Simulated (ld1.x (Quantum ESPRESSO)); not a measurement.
# radon, TM semilocal: configuration errors across variants

```
Element                 : Rn
Generator               : ld1.x (Quantum ESPRESSO) 7.5
Type                    : norm-conserving Troullier–Martins (semilocal form)
Functional              : LDA (PZ)
Relativity              : scalar-relativistic
Frozen core             : [Xe] 4f14 5d10
Valence charge          : 8
Reference configuration : 6s2 6p5.5 (charge +0.5)
Partial waves           : 6s (bound): rc 1.55 bohr; 6p (bound): rc 2.20 bohr
Local potential         : the p channel
Core correction         : Bessel-smoothed model core inside 1.30 bohr
```

All-electron excitation energies from the reference (eV): (1) 6s2 6p6 -4.940; (2) 6s2 6p5 7.006; (3) 6s2 6p4 27.622; (4) 6s1 6p6 22.093; (5) 6s2 6p3 57.616; (6) 6s2 6p2 97.565; (7) 6s2 6p5.5 spin -0.029; (8) 6s2 6p5 spin 6.881.

Spin tests fill each open shell by Hund’s rule, majority spin first.

In the semilocal form every listed channel keeps its own potential, so the choice of the local channel does not act on these tests. It acts once the file is put into the separable form.

A semilocal file is local in each channel, so a ghost entry of none says nothing of the separable form that plane-wave codes build from it.

2 further variants failed, have other tests or another functional or relativity, and are left out.

A true bound ghost makes a file unfit for plane-wave use even where its test errors are small: the radial tests pick states by their node count and pass the ghost by.

Errors AE − PS in meV (a dash: test not solved or not reliable):

| change | (1) | (2) | (3) | (4) | (5) | (6) | (7) | (8) | bound ghosts |
| --- | --- | --- | --- | --- | --- | --- | --- | --- | --- |
| base | +2.4 | -3.9 | -22 | -31 | -66 | -163 | +0.2 | -3.2 | none |
| wave 6p (bound): rc 2.20 bohr becomes 6p (bound): rc 1.90 bohr | +2.5 | -3.9 | -21 | -29 | -65 | -161 | +0.1 | -3.3 | none |
| form changed from semilocal to separable (Kleinman–Bylander), still TM; local potential all-electron potential smoothed inside 1.70 bohr (lloc = -2) | +3.1 | -3.0 | -12 | -21 | -35 | -99 | +0.2 | -2.1 | d |
| local potential the s channel | +2.4 | -3.9 | -22 | -31 | -66 | -163 | +0.2 | -3.2 | none |

Give the same row for: wave 6s (bound): rc 1.55 bohr becomes 6s (bound): rc 1.28 bohr.

+2.5, -3.8, -20, -52, -56, -132, +0.3, -2.7; bound ghosts: none.

Run times: 5 timed runs behind this took 1.7 to 1.8 s of wall time each (median 1.8 s), on one thread (processor not recorded).
